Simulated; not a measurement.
**Redistribution: CH2ClF + C4H6F2 → CH3Cl + C4H5F3**

Gas-phase species: CH2ClF `FCCl`, singlet; C4H6F2 `FC1(F)CCC1`, singlet; CH3Cl (chloromethane) `CCl`, singlet; C4H5F3 `FC1CCC1(F)F`, singlet. The partners trade F for H; both sit on C, so the bond types are kept.

Shapes, held fixed at every level: PBE0-D4/def2-TZVP. Programs: an electronic-structure code. The zero-point and thermal change to 298 K, harmonic and unscaled (PBE0-D4/def2-TZVP), is -1.6 kJ/mol.

| level | kind | ΔH(298 K) (kJ/mol) | less CCSD(T)/CBS estimate |
| --- | --- | --- | --- |
| HF/def2-SVP | Hartree–Fock | -0.9 | -2.9 |
| B3LYP-D4/def2-TZVPP | global hybrid | +2.5 | +0.5 |
| PBE0-D4/def2-TZVPP | global hybrid | +3.6 | +1.6 |
| wB97X-V/def2-TZVPP | range-separated hybrid | +1.0 | -1.0 |
| MP2/def2-TZVPP | perturbation theory | +5.0 | +3.0 |
| CCSD/def2-SVP | coupled cluster or CI | +2.1 | +0.1 |
| CCSD/def2-TZVPP | coupled cluster or CI | +1.7 | -0.3 |
| CCSD(T)/CBS estimate | coupled cluster or CI | +2.0 | 0.0 |

The highest level, CCSD(T)/CBS estimate, gives ΔH(298 K) = +2.0 kJ/mol; the levels span -0.9 to +5.0. That is about zero within the method's error. They disagree on the sign: 7 of 8 are positive. The column of differences is taken from that level and isn't an error. No measured value is set beside it here. The CBS estimate extrapolates MP2 from def2-TZVPP and def2-QZVPP and adds CCSD(T) − MP2 in the triple-zeta set, cores frozen.

Time and hardware: 28 timed runs behind this (inputs of 5 to 12 atoms) took 0.35 s to 6.3 min of wall time each (median 7 s), on 2 to 4 threads of Arm Neoverse V2 or Intel Xeon Platinum 8259CL (where recorded). For example: PBE0-D4/def2-TZVPP single point (4 runs), 0.6 to 4 s each; CCSD(T)/def2-TZVPP single point (4 runs), 2.4 s to 6.3 min each. Each time covers all that its run computed. Some hosts were shared with other jobs. The program was a development build.
